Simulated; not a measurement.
Gas-phase electronic energies from the program, PBE0-D4/def2-TZVP geometries. CBS: MP2 limit from def2 TZ/QZ plus the TZ coupled-cluster correction, frozen cores. DFT in def2-TZVPP. B3LYP here is the variant with VWN-RPA as its local correlation; programs differ in this. Scalar relativity is left out up to krypton. One conformer a species, not always the lowest.

Consider the ligand exchange at the Si–C bond: `C=C(F)[SiH2]O` + `[NH2][ZnH]` → `O[SiH2][NH][ZnH]` + `C=CF`.

`C=C(F)[SiH2]O`:

Cartesian coordinates in Å:
```
C 0.373 0.316 -1.606
C 0.104 -0.609 -0.699
F 0.212 -1.918 -1.031
Si -0.429 -0.316 1.077
O -0.347 1.288 1.430
H 0.271 1.360 -1.340
H 0.682 0.060 -2.613
H -1.841 -0.720 1.259
H 0.455 -1.131 1.952
H 0.521 1.669 1.571
```

`[NH2][ZnH]`:

Cartesian coordinates in Å:
```
N 0.484 -0.262 0.629
Zn -0.557 0.509 -0.645
H 1.415 -0.574 0.397
H 0.079 -0.914 1.283
H -1.420 1.242 -1.664
```

`O[SiH2][NH][ZnH]`:

Cartesian coordinates in Å:
```
O -0.854 1.057 -0.232
Si -0.839 -0.604 -0.034
N 0.792 -0.816 0.338
Zn 1.712 0.782 0.210
H -1.442 1.432 -0.888
H -1.786 -1.024 1.038
H -1.327 -1.205 -1.312
H 1.159 -1.648 0.767
H 2.586 2.026 0.114
```

`C=CF`:

Z-matrix (Å, degrees):
```
C
C 1 1.316
H 1 1.081 2 119.2
H 1 1.082 2 121.6 3 -180.0
F 2 1.336 1 122.3 3 180.0
H 2 1.084 1 125.7 3 0.0
```

```tsv
level	ΔE (eV)
r2SCAN-D4	-0.94
ωB97X-V	-0.93
ωB97M-V	-0.95
PBE	-0.81
B3LYP	-0.88
HF/def2-TZVPP	-1.08
SCS-MP2/def2-TZVPP	-0.99
MP2/CBS(def2)	-0.97
```

(1) What does CCSD(T)/CBS give? (An estimate is asked.)

Largest T1 diagnostic among the species: 0.016.

Answers

(1) The program gave: -0.96 eV. The listed levels differ from it by 0.02, 0.03, 0.01, 0.15, 0.08, -0.12, -0.03, -0.01 eV.

In def2-TZVPP, CCSD(T) changes the Hartree–Fock value by +0.10 eV (the triples alone add +0.01 eV) and MP2 by +0.09 eV. From PBE to PBE0 (25 % exact exchange), in def2-TZVPP and without D4, ΔE moves by −0.09 eV.

Wall-clock times of runs on species here (5 to 10 atoms): PBE0-D4/def2-TZVPP single point (4 runs), 1.1 to 3.3 s each on 2 to 4 threads; B97M-V/def2-TZVPP single point (2 runs), 3.5 to 3.7 s each on 2 threads; PBE0-D4/def2-TZVP relaxation (4 runs), 8 to 35 s each on 2 to 4 threads; CCSD(T)/def2-TZVPP single point (2 runs), 9 s to 2.4 min each on 2 to 4 threads. The processor was Arm Neoverse V1 (where recorded). Some hosts were shared, and the program was a development build.
